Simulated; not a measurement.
Po55+, configuration [Ar] 3d9.5 4s1 4d0.5 (fractional occupations, a model configuration).

All-electron calculation, Dirac Kohn-Sham, PBE, spin-unpolarised, spherical densities, finite nucleus; open shells are shared between the two j in proportion to 2j + 1; Fermi nuclear charge, rms radius 5.5628 fm. Program: a radial shooting solver on a logarithmic mesh with Libxc functionals.

Energy parts (hartree):
| part | energy |
|---|---|
| total | -19778.4505 |
| kinetic | 23550.1839 |
| electron-nucleus | -46358.4740 |
| Hartree | 3312.8558 |
| exchange-correlation | -283.0163 |

Orbitals (lengths in bohr, moments of r in powers of bohr; <r^-3> diverges for s and p1/2):
orbital  occ.  eigenvalue (hartree)  <r^-3>  small-component weight
1s1/2       2             -3538.568       -                1.03e-01
2s1/2       2             -733.5309       -                2.40e-02
2p1/2       2             -710.5978       -                2.41e-02
2p3/2       4             -619.8208   25640                2.11e-02
3s1/2       2             -259.8005       -                8.48e-03
3p1/2       2             -249.7190       -                8.42e-03
3p3/2       4             -228.2583    6476                7.59e-03
3d3/2     3.8             -212.3086    1146                7.42e-03
3d5/2     5.7             -207.6817   926.7                7.20e-03
4s1/2       1             -129.1154       -                3.93e-03
4d3/2     0.2             -110.5308   415.8                3.45e-03
4d5/2     0.3             -108.8895   332.5                3.39e-03

The highest occupied level is 4d5/2 at -2963.0 eV. The density falls to 0.001 e/bohr^3 at r = 0.79 bohr. Summed over all electrons, <r^2> = 0.7158 bohr^2, which gives a Langevin (diamagnetic) susceptibility term of -0.567 x 10^-6 cm^3/mol. The electron density at the nucleus is 3.207e+06 e/bohr^3.

Cost: the calculation behind this took 0.08 s on one thread of Intel Xeon Platinum 8488C. The host was shared with other jobs, which can slow a run.
